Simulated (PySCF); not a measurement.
ClHMgO, SMILES [OH][Mg][Cl]. Heavy atoms are numbered as in [Mg:1]([Cl:2])[OH:3]. Hydrogens are named by the atom that carries them.

The structure is a stationary point at PBE-D3(BJ)/def2-TZVP. The values are those of a single conformer.

All values below come from PySCF with r2SCAN/def2-TZVPD.

Mulliken values depend strongly on the basis, most of all with diffuse functions as here. Atomic charges (e), one atom of each kind:

| atom | Mulliken | IAO | meta-Löwdin |
|---|---|---|---|
| Mg1 | 1.06 | ? | 1.59 |
| Cl2 | -0.57 | ? | -0.77 |
| O3 (OH) | -0.72 | ? | -1.15 |
| H on O3 | 0.23 | ? | 0.34 |

What belongs in the gaps? (The exact figures need the calculation; the answer reports its results.)


- Mg1, IAO: 1.67
- Cl2, IAO: -0.81
- O3 (OH), IAO: -1.22
- H on O3, IAO: 0.36
